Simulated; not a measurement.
The gradient vanishes at this geometry of ClH3Si2 (point group Cs).

```xyz
6

Si    -0.0694     0.7229     0.6821
Cl    -1.8421     0.9773     1.6897
Si     0.2317    -0.7864    -0.8107
H      0.9506     1.7094     1.1229
H      1.5580    -0.8775    -1.4749
H     -0.8288    -1.7457    -1.2091
```
Charge 0, spin multiplicity 1.

**Question.** Minimum or saddle, according to PBE/def2-TZVP, restricted?

**Answer.** First-order saddle, 303i cm⁻¹. Harmonic wavenumbers (cm⁻¹): 303i, 134, 334, 426, 485, 505, 623, 742, 854, 2201, 2209, 2239. The lowest imaginary mode moves mainly H6, H4, H5. Stepping along it and relaxing lowers the energy by 2.85 kcal/mol: the bonds are kept (that point against this one: Si–Si 2.21 against 2.14 Å; sorted bond angles differing by up to 11°; Cl–Si–Si–H torsions 45/167° against 0/180°), and the point group is then C1 (minimum). Another start of this set ends 1.10 kcal/mol lower than the final point ([SiH3][Si]Cl; Cs).
